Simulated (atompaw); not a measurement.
# How hard is this neodymium PAW (atompaw) potential?

- Element: neodymium (Nd)
- Generator: atompaw 4.2.0.5
- Type: PAW
- Functional: PBE
- Relativity: scalar-relativistic
- Frozen core: [Kr] 4d10
- Valence charge: 14
- Reference configuration: 4f4 5s2 5p6 5d0 6s1 6p1
- Partial waves: 5s (bound): rc 2.00 bohr; 6s (bound): rc 2.65 bohr; 5p (bound): rc 2.65 bohr; 6p (bound): rc 2.65 bohr; 5d (bound, empty): rc 2.15 bohr; 5d channel at 4.45 Ry: rc 2.65 bohr; 4f (bound): rc 1.00 bohr; 4f channel at 3.75 Ry: rc 1.00 bohr
- Local potential: troulliermartins scheme with l = 4 at 0 Ry, radius 2.10 bohr
- Core correction: smooth core density matched at 1.60 bohr
- Augmentation charge: sinc compensation charge, radius 2.40 bohr; PAW radius 2.65 bohr; waves and projectors: custom polynom gramschmidtortho

The pseudo-atom Hamiltonian at the reference potential is diagonalised in spherical Bessel functions j_l(qr) that vanish at 20 bohr, with q² up to the cutoff. All-electron valence levels (Ry): 5s -3.0646, 6s -0.3061, 5p -1.7131, 6p -0.1308, 5d -0.2082, 4f -0.2156.

Task: How do the lowest levels (Ry) of each channel move with the cutoff, and are there ghosts?

Result:

```json
{"cutoff (Ry)": "8", "s #1": "-3.0622", "s #2": "-0.3060", "p #1": "-1.7021", "p #2": "-0.1298", "p #3": "0.0234", "d #1": "-0.1711", "f #1": "0.0679", "Σ f·Δε (mRy)": "1206.3"}
{"cutoff (Ry)": "18", "s #1": "-3.0646", "s #2": "-0.3061", "p #1": "-1.7129", "p #2": "-0.1308", "p #3": "0.0230", "d #1": "-0.2081", "f #1": "0.0678", "Σ f·Δε (mRy)": "1134.8"}
{"cutoff (Ry)": "35", "s #1": "-3.0646", "s #2": "-0.3061", "p #1": "-1.7131", "p #2": "-0.1308", "p #3": "0.0230", "d #1": "-0.2082", "f #1": "0.0678", "Σ f·Δε (mRy)": "1133.3"}
{"cutoff (Ry)": "55", "s #1": "-3.0646", "s #2": "-0.3061", "p #1": "-1.7131", "p #2": "-0.1308", "p #3": "0.0230", "d #1": "-0.2082", "f #1": "0.0676", "Σ f·Δε (mRy)": "1132.6"}
{"cutoff (Ry)": "90", "s #1": "-3.0646", "s #2": "-0.3061", "p #1": "-1.7131", "p #2": "-0.1308", "p #3": "0.0230", "d #1": "-0.2082", "f #1": "-0.1404", "Σ f·Δε (mRy)": "300.4"}
{"cutoff (Ry)": "140", "s #1": "-3.0646", "s #2": "-0.3061", "p #1": "-1.7131", "p #2": "-0.1308", "p #3": "0.0230", "d #1": "-0.2082", "f #1": "-0.2089", "Σ f·Δε (mRy)": "26.7"}
{"cutoff (Ry)": "230", "s #1": "-3.0646", "s #2": "-0.3061", "p #1": "-1.7131", "p #2": "-0.1308", "p #3": "0.0230", "d #1": "-0.2082", "f #1": "-0.2151", "Σ f·Δε (mRy)": "1.7"}
{"cutoff (Ry)": "400", "s #1": "-3.0646", "s #2": "-0.3061", "p #1": "-1.7131", "p #2": "-0.1308", "p #3": "0.0230", "d #1": "-0.2082", "f #1": "-0.2155", "Σ f·Δε (mRy)": "0.0"}
```

Result: no extra level below or beside the all-electron valence levels (s, p, d, f tested); 10 mRy is reached at 180 Ry and 1 mRy at 300 Ry.

The atompaw run behind this needed 20 s on one thread (processor not recorded).
